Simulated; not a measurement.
Reactions of CH6Cl2Si2, SMILES `C[Si]([SiH3])(Cl)Cl`.

Calculated with an electronic-structure code (gas phase, PBE0-D4/def2-TZVP geometries, no zero-point term in ΔE). CCSD(T)/CBS adds triple-zeta CCSD(T) − MP2 to the extrapolated MP2 energy (def2 sets, frozen cores). This one scheme is used for every species. Functionals use def2-TZVPP. One conformer a species, not always the lowest.

```csv
reaction,r2SCAN-D4 (kJ/mol),CCSD/CBS(def2) (kJ/mol),B2PLYP (kJ/mol),CCSD(T)/CBS(def2) (kJ/mol)
`C[Si]([SiH3])(Cl)Cl` + `BO[SiH2]S` → `BO[SiH2]S[SiH3]` + `C[SiH](Cl)Cl`,-61,-64,-62,-64
`C[Si]([SiH3])(Cl)Cl` + `C[CH2][AlH][OH]` → `C[CH2][AlH][O][SiH3]` + `C[SiH](Cl)Cl`,-105,-115,-117,-110
`C[Si]([SiH3])(Cl)Cl` + `NCS` → `NCS[SiH3]` + `C[SiH](Cl)Cl`,-53,-56,-57,-55
`C[Si]([SiH3])(Cl)Cl` + `N#[C][Al]([Cl])[Cl]` → `C[Si](Cl)(Cl)C#N` + `[SiH3][Al]([Cl])[Cl]`,11,13,11,13
`C[Si]([SiH3])(Cl)Cl` + `[NH2][Al]([Cl])[CH2][SiH3]` → `[NH2][Al]([SiH3])[CH2][SiH3]` + `C[Si](Cl)(Cl)Cl`,62,65,64,63
`C[Si]([SiH3])(Cl)Cl` + `C#N` → `C[Si](Cl)(Cl)C#N` + SiH₄,-34,-35,-41,-35
`C[Si]([SiH3])(Cl)Cl` + `O[Si](Cl)(Cl)Cl` → `C[Si](O)([SiH3])Cl` + `Cl[Si](Cl)(Cl)Cl`,21,20,20,20
`C[Si]([SiH3])(Cl)Cl` + `[OH][Al]([Cl])[Cl]` → `[SiH3][O][Al]([Cl])[Cl]` + `C[SiH](Cl)Cl`,-100,-113,-114,-108
`C[Si]([SiH3])(Cl)Cl` + `F[B](F)[AlH2]` → `C[Si]([AlH2])([SiH3])Cl` + `FB(F)Cl`,-9,1,-1,0
`C[Si]([SiH3])(Cl)Cl` + `[SiH3]SS` → `[SiH3]SS[SiH3]` + `C[SiH](Cl)Cl`,-57,-62,-61,-62
```

Largest T1 diagnostic: 0.014, for `C#N`.

Wall-clock times of runs on species here: PBE0-D4/def2-TZVP vibrational analysis (21 runs), 3.6 s to 3.6 min each. They ran on 2 to 4 threads of various AMD EPYC, Arm Neoverse and Intel Xeon processors (where recorded), plus one NVIDIA H100 GPU for 2 of the runs. Some shared hosts and GPUs; development build.
